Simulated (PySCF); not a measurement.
H₄BeSeSi (SMILES [SiH3][Be][SeH]), singlet, at a GFN2-xTB geometry (such geometries of metal compounds can be far from the true shape); PBE/def2-SVP, IEF-PCM(2-propanol) (PySCF).

Input for PySCF:
```python
from pyscf import gto, scf, dft, solvent

mol = gto.Mole()
mol.atom = '''
    Be   -0.027159   -0.341809    0.472190
    Se    0.332813    0.889806   -1.079655
    H     1.647515    1.425212   -1.080982
    Si   -0.722627   -1.711427    2.028974
    H    -1.626870   -2.792777    1.619035
    H    -1.452589   -1.112207    3.152609
    H     0.341722   -2.446407    2.723205
'''
mol.basis = 'def2-svp'
mol.charge = 0
mol.spin = 0
mol.verbose = 4
mol.build()

mf = dft.RKS(mol)
mf.xc = 'pbe'
mf = mf.PCM()
mf.with_solvent.method = 'IEF-PCM'
mf.with_solvent.eps = 19.264
mf.with_solvent.vdw_scale = 1.0
mf.kernel()
```

The log (banner, timings and long lists left out):

```
PySCF version 2.14.0

[INPUT] verbose = 4
[INPUT] num. atoms = 7
[INPUT] num. electrons = 56
[INPUT] charge = 0
[INPUT] spin (= nelec alpha-beta = 2S) = 0
[INPUT] symmetry False subgroup None
[INPUT] Mole.unit = angstrom
[INPUT] Symbol           X                Y                Z      unit          X                Y                Z       unit  Magmom
[INPUT]  1 Be    -0.027159000000  -0.341809000000   0.472190000000 AA   -0.051323071817  -0.645925396911   0.892309778758 Bohr   0.0
[INPUT]  2 Se     0.332813000000   0.889806000000  -1.079655000000 AA    0.628925420695   1.681489643995  -2.040252259017 Bohr   0.0
[INPUT]  3 H      1.647515000000   1.425212000000  -1.080982000000 AA    3.113352136113   2.693260349444  -2.042759925585 Bohr   0.0
[INPUT]  4 Si    -0.722627000000  -1.711427000000   2.028974000000 AA   -1.365567120216  -3.234128312186   3.834205173863 Bohr   0.0
[INPUT]  5 H     -1.626870000000  -2.792777000000   1.619035000000 AA   -3.074338740271  -5.277583656984   3.059532736085 Bohr   0.0
[INPUT]  6 H     -1.452589000000  -1.112207000000   3.152609000000 AA   -2.744995381556  -2.101766623824   5.957567587839 Bohr   0.0
[INPUT]  7 H      0.341722000000  -2.446407000000   2.723205000000 AA    0.645760990739  -4.623039219219   5.146111631046 Bohr   0.0

nuclear repulsion = 153.22368076745
number of shells = 37
number of NR pGTOs = 157
number of NR cGTOs = 79
basis = def2-svp
ecp = {}

******** <class 'pyscf.solvent._attach_solvent.PCMRKS'> ********
method = PCMRKS
initial guess = minao
damping factor = 0
level_shift factor = 0
DIIS = <class 'pyscf.scf.diis.CDIIS'>
diis_start_cycle = 1
diis_space = 8
diis_damp = 0
SCF conv_tol = 1e-09
SCF conv_tol_grad = None
SCF max_cycles = 50
direct_scf = True
direct_scf_tol = 1e-13
XC library pyscf.dft.libxc version 7.1.2
    S. Lehtola, C. Steigemann, M. J. T. Oliveira, and M. A. L. Marques,  SoftwareX 7, 1–5 (2018)
XC functionals = pbe
    J. P. Perdew, K. Burke, and M. Ernzerhof,  Phys. Rev. Lett. 77, 3865 (1996)
    J. P. Perdew, K. Burke, and M. Ernzerhof,  Phys. Rev. Lett. 78, 1396 (1997)
    J. P. Perdew, K. Burke, and M. Ernzerhof,  Phys. Rev. Lett. 77, 3865 (1996)
    J. P. Perdew, K. Burke, and M. Ernzerhof,  Phys. Rev. Lett. 78, 1396 (1997)
radial grids:
    Treutler-Ahlrichs [JCP 102, 346 (1995); DOI:10.1063/1.469408] (M4) radial grids

becke partition: Becke, JCP 88, 2547 (1988); DOI:10.1063/1.454033
pruning grids: <function nwchem_prune>
grids dens level: 3
symmetrized grids: False
atomic radii adjust function: <function treutler_atomic_radii_adjust>
small_rho_cutoff = 0
******** <class 'pyscf.solvent.pcm.PCM'> (In testing) ********

WARN: PCM is an experimental feature. It is still in testing.
Features and APIs may be changed in the future.

lebedev_order = 29 (302 grids per sphere)
eps = 19.264
frozen = False
Set gradient conv threshold to 3.16228e-05
Initial guess from minao.
tot grids = 92560
PCM E_diel = -0.00522227973725953
Solvent Energy = -0.00522227973725953
init E= -2706.3781031988
  HOMO = -0.249972197290777  LUMO = -0.0851689262636546  gap/eV = 4.48453
PCM E_diel = -0.0256519642939134
Solvent Energy = -0.0256519642939134
cycle= 1 E= -2707.24893380559  delta_E= -0.871  |g|= 0.23  |ddm|= 2.69
  HOMO = -0.188001969681534  LUMO = -0.0521500592791755  gap/eV = 3.69672
PCM E_diel = -0.0149188518479874
Solvent Energy = -0.0149188518479874
cycle= 2 E= -2707.25576382164  delta_E= -0.00683  |g|= 0.144  |ddm|= 0.587
  HOMO = -0.217638423145954  LUMO = -0.0580999691560806  gap/eV = 4.34126
PCM E_diel = -0.0222410663506359
Solvent Energy = -0.0222410663506359
cycle= 3 E= -2707.26361904848  delta_E= -0.00786  |g|= 0.0638  |ddm|= 0.334
  HOMO = -0.2122673632912  LUMO = -0.0581710659932071  gap/eV = 4.19317
PCM E_diel = -0.0206730355361171
Solvent Energy = -0.0206730355361171
cycle= 4 E= -2707.26435767357  delta_E= -0.000739  |g|= 0.00495  |ddm|= 0.0764
  HOMO = -0.21248023273627  LUMO = -0.0585340752119801  gap/eV = 4.18909
PCM E_diel = -0.0205569697236629
Solvent Energy = -0.0205569697236629
cycle= 5 E= -2707.26436239886  delta_E= -4.73e-06  |g|= 0.000831  |ddm|= 0.00767
  HOMO = -0.212396910972195  LUMO = -0.0584945146131348  gap/eV = 4.18790
PCM E_diel = -0.0205696489428674
Solvent Energy = -0.0205696489428674
cycle= 6 E= -2707.26436259136  delta_E= -1.92e-07  |g|= 0.000265  |ddm|= 0.00177
  HOMO = -0.21240471485026  LUMO = -0.058475325004486  gap/eV = 4.18863
PCM E_diel = -0.0205692655939744
Solvent Energy = -0.0205692655939744
cycle= 7 E= -2707.26436262091  delta_E= -2.96e-08  |g|= 3.01e-05  |ddm|= 0.000506
  HOMO = -0.212402556877942  LUMO = -0.0584763158143597  gap/eV = 4.18855
PCM E_diel = -0.0205681308519339
Solvent Energy = -0.0205681308519339
cycle= 8 E= -2707.26436262125  delta_E= -3.37e-10  |g|= 6.66e-06  |ddm|= 6.33e-05
  HOMO = -0.212402395296083  LUMO = -0.0584758462508832  gap/eV = 4.18855
PCM E_diel = -0.0205684856683088
Solvent Energy = -0.0205684856683088
Extra cycle  E= -2707.26436262128  delta_E= -3.37e-11  |g|= 4.92e-06  |ddm|= 1.71e-05
converged SCF energy = -2707.26436262128
```
